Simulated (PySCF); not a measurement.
PySCF was given this input:
```python
from pyscf import gto, scf, dft, solvent

mol = gto.Mole()
mol.atom = '''
    Si    1.82701747   -0.15440407    0.34819552
    Si   -0.44739534   -0.56770998    0.40777960
    Cl   -1.44293390    0.74356208   -0.78114365
    H     2.52936483   -1.11854118    1.19860634
    H     2.39343570   -0.27473923   -0.99795491
    H     2.17565656    1.18314507    0.83486795
    H    -1.05172827   -0.42403509    1.73470909
    H    -0.83156221   -1.89678810   -0.07443833
'''
mol.basis = 'cc-pvdz'
mol.verbose = 4
mol.build()

mf = dft.RKS(mol)
mf.xc = 'pbe'
mf = mf.PCM()
mf.with_solvent.method = 'IEF-PCM'
mf.with_solvent.eps = 8.93
mf.with_solvent.vdw_scale = 1.1
mf.kernel()
```

**Question.** Give the HOMO energy at the level PBE/cc-pVDZ, IEF-PCM(dichloromethane) (PySCF).

**Answer.** -6.91 eV

**Question.** What number of basis functions does PBE/cc-pVDZ, IEF-PCM(dichloromethane) give?

**Answer.** 79

**Question.** What dipole moment does PBE/cc-pVDZ, IEF-PCM(dichloromethane) give?

**Answer.** 1.70 D

**Question.** What is the computed nuclear repulsion energy (PBE/cc-pVDZ, IEF-PCM(dichloromethane))?

**Answer.** 193.5575 Eh

**Question.** What Mulliken (on the basis functions themselves) charges in atom order does PBE/cc-pVDZ, IEF-PCM(dichloromethane) give?

**Answer.** Si1 0.06, Si2 0.21, Cl3 -0.22, H4 -0.02, H5 -0.01, H6 -0.01, H7 -0.01, H8 -0.01

**Question.** Roughly what does it cost on one core?

**Answer.** roughly 30 core-seconds.
